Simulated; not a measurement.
Values are calculated unless marked as measured or tabulated.
Species: the potassium ion K4+. Configuration: [Ne] 3s1.75 3p3 4f0.25 (fractional occupations, a model configuration).

Code: a radial shooting solver on a logarithmic mesh with Libxc functionals. Model: scalar-relativistic Kohn-Sham, LDA (Slater exchange, Perdew-Wang correlation), spin-unpolarised, spherical densities, point nucleus.

Energy parts (eV):
total: -16177.099
kinetic: 16267.288
electron-nucleus: -37598.926
Hartree: 5966.001
exchange-correlation: -811.461

Orbitals (lengths in bohr, moments of r in powers of bohr; r(max) is where P^2 peaks):
orbital  occ.  eigenvalue (eV)      <r^4>   r(max)
1s          2        -3581.705  0.0002029  0.05315
2s          2        -419.2910    0.05646   0.3185
2p          6        -347.4497    0.04791   0.2619
3s       1.75         -91.8594      3.705    1.031
3p          3         -73.8939      4.964    1.071
3d          0         -47.5311      8.898    1.088
4s          0         -34.0861      93.51    2.528
4f       0.25         -17.2614      324.4    3.172

The highest occupied level is 4f at -17.261 eV. The configuration is held as typed, so some empty levels lie below it. Summed over all electrons, <r^2> = 12.89 bohr^2, which gives a Langevin (diamagnetic) susceptibility term of -10.2 x 10^-6 cm^3/mol. The density falls to 0.001 e/bohr^3 at r = 2.99 bohr.

Cost: the run behind this took 0.07 s on one thread (processor not recorded).
